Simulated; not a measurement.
The fermium ion Fm53+, 47 electrons, occupied as [Kr] 4d10 4f1 (the NIST ground configuration).

Method: scalar-relativistic Kohn-Sham, PBEsol, spin-polarised, spherical densities, finite nucleus; open shells are filled with parallel spins first (spin-orbit coupling, left out, can overturn this in heavy ions); Fermi nuclear charge, rms radius 5.89 fm (estimated from 0.836 A^(1/3) + 0.57 fm); computed with a radial shooting solver on a logarithmic mesh with Libxc functionals.

Energy parts (hartree):
| part | energy |
|---|---|
| total | -32704.5857 |
| kinetic | 40371.4939 |
| electron-nucleus | -79478.5151 |
| Hartree | 6832.8981 |
| exchange-correlation | -430.4626 |

Orbitals (lengths in bohr, moments of r in powers of bohr):
orbital  occ.  eigenvalue (hartree)      <r>      <r^2>
1s up       1             -5335.160  0.01200  0.0002051
1s down     1             -5335.161  0.01200  0.0002051
2s up       1             -1109.834  0.05033   0.003028
2s down     1             -1109.830  0.05033   0.003028
2p up       3             -911.4979  0.04811   0.002844
2p down     3             -911.4944  0.04811   0.002844
3s up       1             -358.5555   0.1294    0.01919
3s down     1             -358.4773   0.1294    0.01919
3p up       3             -304.2146   0.1352    0.02121
3p down     3             -304.1289   0.1352    0.02120
3d up       5             -263.6141   0.1233    0.01771
3d down     5             -263.5470   0.1233    0.01770
4s up       1             -157.2632   0.2649    0.07903
4s down     1             -157.1575   0.2649    0.07907
4p up       3             -138.0494   0.2829    0.09069
4p down     3             -137.9544   0.2830    0.09074
4d up       5             -122.0641   0.2835    0.09195
4d down     5             -121.9684   0.2836    0.09202
4f up       1             -107.9908   0.2607    0.07687
4f down     0             -107.8712   0.2608    0.07695

The highest occupied level is 4f up at -2938.6 eV. For comparison, the ionisation energy in NIST's Atomic Spectra Database is 2950 eV (theoretical). In exact Kohn-Sham theory the highest level is minus the ionisation energy, but local and semilocal functionals leave it too shallow, through self-interaction and a potential that decays too fast; potentials with the right tail come closer. Spin moment in Bohr magnetons: 1. Summed over all electrons, <r^2> = 2.065 bohr^2, which gives a Langevin (diamagnetic) susceptibility term of -1.64 x 10^-6 cm^3/mol. The density falls to 0.001 e/bohr^3 at r = 0.82 bohr.

The run behind this took 0.22 s of wall time on one thread (processor not recorded).
